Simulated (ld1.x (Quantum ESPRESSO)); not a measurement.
# polonium: one change to an RRKJ potential, before and after

ld1.x (Quantum ESPRESSO) 7.5 input, shortened:

```
&input
   title='Po', zed=84., rel=1, dft='PBE', iswitch=3,
   config='[Xe] 4f14 5d10 6s2 6p4'
 /
 &inputp
   pseudotype=2, tm=.false., rho0=0.02, lloc=-1, rcloc=1.50,
   nlcc=.false.
 /
2
6S  1  0   2.00   0.00  1.65  1.65  0.0
6P  2  1   4.00   0.00  1.75  1.75  0.0
 &test
   configts(1)='6s2 6p4'
 /
```

All-electron outer shells of the reference configuration (PBE, scalar-relativistic, ld1.x):

```tsv
shell	level (eV)	outermost node (bohr)	outermost maximum (bohr)
5p	-106.19	0.47	0.83
5d	-33.23	0.50	0.99
6s	-16.91	0.96	1.79
6p	-5.62	1.11	2.30
```

Change: core correction a·sin(br)/r model core inside 1.74 bohr.

Cutoffs: the cutoffs (Ry, on a coarse ladder) from which the occupation-weighted sum of valence levels, in a spherical-Bessel basis at the reference potential, stays within 10 and 1 mRy of its value at 400 Ry; they do not see the model core or the augmentation charge, which bear on the density cutoff. Errors are all-electron minus pseudo energies relative to the spin-unpolarised reference configuration.

What does the change do?

The potential gets neither clearly harder nor softer (40 Ry and 50 Ry → 40 Ry and 50 Ry); both files keep a bound ghost (d, p, s); of the 7 tests that both files solve, the error grows in 6 and shrinks in 1 by more than 15 % and 0.3 meV (median size 17.8 → 32.7 meV). A model core, the more so a compact one, raises the density cutoff, which this test does not measure.

```tsv
quantity	base	changed
cutoff, loose	40 Ry	40 Ry
cutoff, tight	50 Ry	50 Ry
bound ghosts	s, p, d	s, p, d
error for 6s2 6p3, meV [ΔE 9.21 eV]	-9.6	-16
error for 6s2 6p2, meV [ΔE 26.20 eV]	-37	-81
error for 6s2 6p1, meV [ΔE 51.71 eV]	-59	-226
error for 6s1 6p5, meV [ΔE 11.46 eV]	+18	-33
error for 6s2 6p3.5, meV [ΔE 3.69 eV]	-2.8	-4.1
error for 6s0 6p6, meV [ΔE 23.23 eV]	+100	-133
error for 6s2 6p4.3, meV [ΔE -1.38 eV]	+0.4	+0.1
s: phases at 1.89 bohr within 0.05 rad from the reference energy up to (Ry; the scan ends near 5)	4.2	4.2
p: phases at 1.89 bohr within 0.05 rad from the reference energy up to (Ry; the scan ends near 5)	0.8	0.8
```

 A true bound ghost makes a file unfit for plane-wave use even where its test errors are small: the radial tests pick states by their node count and pass the ghost by.

The phases are scanned on a grid, which can step over a narrow ghost, so a range of agreement may be shorter than given.

Timing: of two timed runs behind this, the shorter took 1.2 s of wall time and the longer 1.3 s, on one thread (processor not recorded).
